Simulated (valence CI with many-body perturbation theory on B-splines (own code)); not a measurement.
Db²⁺: calculated level list

Level of theory: relativistic CI+MBPT: three valence electrons over a frozen Dirac-Fock core [Rn] 5f14, radial functions for each j: 7 s, 7 p, 8 d, 6 f, 4 g, 1 h, with the one-electron correlation potential Σ1 (screened to all orders), the two-electron term Σ2, the three-electron term Σ3, Breit, model QED; selected single and double excitations, second order for the rest, scaled by the run's own slope (own B-spline code, finite nucleus).

No measured spectrum was set against this ion. As an estimate, terms of the open shell hold to 2 to 4 % of their energy, and close levels can change places; different configurations can be misplaced against each other by 1,000 to 8,000 cm⁻¹.

Levels 46 to 90 of 245, with energies above the lowest level, (6d3/2^2 7s) J=3/2 [a]. "Leading %" is the weight of the configuration and term that name the level; weights of strongly mixed levels are sums over their largest components and can fall short. In the jj column 3d3/2^4 stands for four electrons in 3d with j = 3/2.

```
No.  Configuration  Term     J  E (eV)  Leading %                Leading jj      g
 46         6d2 7p   4G°   5/2   7.177         24  6d3/2 6d5/2 7p1/2 (68 %)  0.963
 47         6d2 7p   4G°   7/2   7.374         56  6d3/2 6d5/2 7p1/2 (75 %)  1.065
 48            6d3    2D   3/2   7.383         81      6d3/2 6d5/2^2 (52 %)  0.879
 49            6d3    2D   5/2   7.564         71            6d5/2^3 (69 %)  1.157
 50         6d2 7p   4D°   1/2   7.859         45      6d3/2^2 7p1/2 (73 %)  0.775
 51         6d2 7p   2G°   9/2   8.159         33  6d3/2 6d5/2 7p1/2 (79 %)  1.115
 52         6d2 7p   4P°   1/2   8.220         34  6d3/2 6d5/2 7p1/2 (91 %)  1.595
 53         6d2 7p   4F°   5/2   8.230         24  6d3/2 6d5/2 7p1/2 (38 %)  1.138
 54         6d2 7p   4D°   3/2   8.372         44  6d3/2 6d5/2 7p1/2 (60 %)  1.212
 55       6d 7s 7p   4D°   5/2   8.413         29     6d3/2 7s 7p3/2 (73 %)  1.195
 56       6d 7s 7p   4F°   7/2   8.438         25  6d3/2 6d5/2 7p1/2 (45 %)  1.223
 57       6d 7s 7p   4D°   3/2   8.476         25     6d3/2 7s 7p3/2 (49 %)  1.243
 58         6d2 7p   4D°   5/2   8.692         26  6d3/2 6d5/2 7p1/2 (61 %)  1.185
 59       6d 7s 7p   4D°   7/2   8.737         24     6d3/2 7s 7p3/2 (54 %)  1.218
 60         6d2 7p   4F°   3/2   8.817         35      6d3/2^2 7p3/2 (61 %)  0.943
 61       6d 7s 7p   4P°   1/2   8.843         83     6d3/2 7s 7p3/2 (90 %)  2.383
 62         7s2 7p   2P°   3/2   8.921         24         7s^2 7p3/2 (24 %)  1.247
 63         6d2 7p   4D°   1/2   8.936         35      6d3/2^2 7p3/2 (67 %)  0.420
 64         6d2 7p   2F°   5/2   9.106         30      6d3/2^2 7p3/2 (67 %)  0.967
 65       6d 7s 7p   4P°   3/2   9.199         25     6d3/2 7s 7p3/2 (26 %)  1.373
 66         6d2 7p   2G°   7/2   9.264         31      6d3/2^2 7p3/2 (49 %)  1.106
 67       6d 7s 7p   2F°   5/2   9.386         37     6d3/2 7s 7p3/2 (51 %)  1.005
 68         6d2 7p   2G°   7/2   9.446         26      6d5/2^2 7p1/2 (29 %)  1.159
 69         6d2 7p   4G°   9/2   9.464         39      6d5/2^2 7p1/2 (58 %)  1.077
 70         6d2 7p   4D°   3/2   9.561         34     6d3/2 7s 7p3/2 (22 %)  1.196
 71       6d 7s 7p   4F°   9/2   9.637         94     6d5/2 7s 7p3/2 (94 %)  1.326
 72       6d 7s 7p   4P°   5/2   9.883         42     6d5/2 7s 7p3/2 (81 %)  1.340
 73         6d2 7p   4D°   1/2   9.887         55  6d3/2 6d5/2 7p3/2 (40 %)  0.310
 74         6d2 7p   4F°   7/2   9.962         32  6d3/2 6d5/2 7p3/2 (62 %)  1.176
 75         6d2 7p   2P°   3/2  10.093         27      6d5/2^2 7p1/2 (71 %)  1.300
 76         6d2 7p   4F°   9/2  10.173         36  6d3/2 6d5/2 7p3/2 (76 %)  1.190
 77         6d2 7p   2F°   5/2  10.266         32      6d5/2^2 7p1/2 (61 %)  1.068
 78         6d2 7p   4D°   3/2  10.448         48  6d3/2 6d5/2 7p3/2 (47 %)  1.127
 79         6d2 7p   4D°   5/2  10.458         42  6d3/2 6d5/2 7p3/2 (81 %)  1.119
 80         6d2 7p   2G°   7/2  10.459         40  6d3/2 6d5/2 7p3/2 (51 %)  1.066
 81         6d2 7p   4P°   3/2  10.556         25      6d3/2^2 7p3/2 (47 %)  1.375
 82       6d 7s 7p   2F°   7/2  10.589         38     6d5/2 7s 7p3/2 (38 %)  1.221
 83         6d2 7p   4G°  11/2  10.680         81  6d3/2 6d5/2 7p3/2 (60 %)  1.241
 84       6d 7s 7p   2P°   1/2  10.753         38  6d3/2 6d5/2 7p3/2 (44 %)  1.088
 85       6d 7s 7p   2F°   5/2  10.873         24     6d5/2 7s 7p3/2 (45 %)  1.059
 86         6d2 7p   2D°   3/2  10.895         24  6d3/2 6d5/2 7p3/2 (56 %)  1.191
 87         6d2 7p   2F°   7/2  11.051         53  6d3/2 6d5/2 7p3/2 (77 %)  1.142
 88         6d2 7p   2D°   5/2  11.166         47  6d3/2 6d5/2 7p3/2 (82 %)  1.276
 89         6d2 7p   2G°   9/2  11.190         71  6d3/2 6d5/2 7p3/2 (76 %)  1.141
 90       6d 7s 7p   2P°   3/2  11.206         27  6d3/2 6d5/2 7p3/2 (38 %)  1.433
```

Where two levels of one J and parity lie close, their mixing, g and order are uncertain.

Cost: the calculation behind this took 2.4 min of wall time on one thread of Intel Xeon at 2.3 GHz. The host was shared, so the time is rough.
